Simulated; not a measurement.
Reaction (cleavage of the Si–Si bond): `F[SiH]([SiH3])[SiH3]` + `OC(F)F` → `FC(F)O[SiH3]` + `F[SiH2][SiH3]`

Calculated with an electronic-structure code (gas phase, PBE0-D4/def2-TZVP geometries, no zero-point term in ΔE). CBS: MP2 limit from def2 TZ/QZ plus the TZ coupled-cluster correction, frozen cores. DFT in def2-TZVPP. B3LYP here is the variant with VWN-RPA as its local correlation; programs differ in this. Each species was taken in one conformer, which may not be the lowest.

Is it downhill or uphill in electronic energy at CCSD(T)/CBS, and by how much? (Best estimate.)

The calculation gave: Downhill: ΔE = -81.1 kJ/mol.

What do these levels give: B3LYP-D4, r2SCAN0-D4, B3LYP, CAM-B3LYP, HF/def2-SVP, MP2/CBS(def2)? (Best estimate.)

Computed: B3LYP-D4 -78.7, r2SCAN0-D4 -75.6, B3LYP -81.5, CAM-B3LYP -88.2, HF/def2-SVP -93.5, MP2/CBS(def2) -88.7 kJ/mol.

Largest T1 diagnostic among the species: 0.013.

At CCSD(T), def2-SVP lies +5.5 kJ/mol from the extrapolated value and def2-TZVPP −0.2 kJ/mol. Leaving LDA and LC-ωPBE aside and taking each functional with its dispersion term where it has one, the values, not all of them listed here, spread over 34.1 kJ/mol, from BHLYP-D4 to PBE-D4. From PBE to PBE0 (25 % exact exchange), in def2-TZVPP and without D4, ΔE moves by −7.1 kJ/mol.

Wall times of runs on species here (6 to 11 atoms): PBE-D4/def2-TZVPP single point (4 runs), 1.4 to 4.9 s each; PBE0-D4/def2-TZVP vibrational analysis (4 runs), 39 s to 3.5 min each. They ran on 2 to 4 threads of Arm Neoverse V2 or Intel Xeon at 2.5 GHz (where recorded). Some hosts were shared with other jobs. The program was a development build.
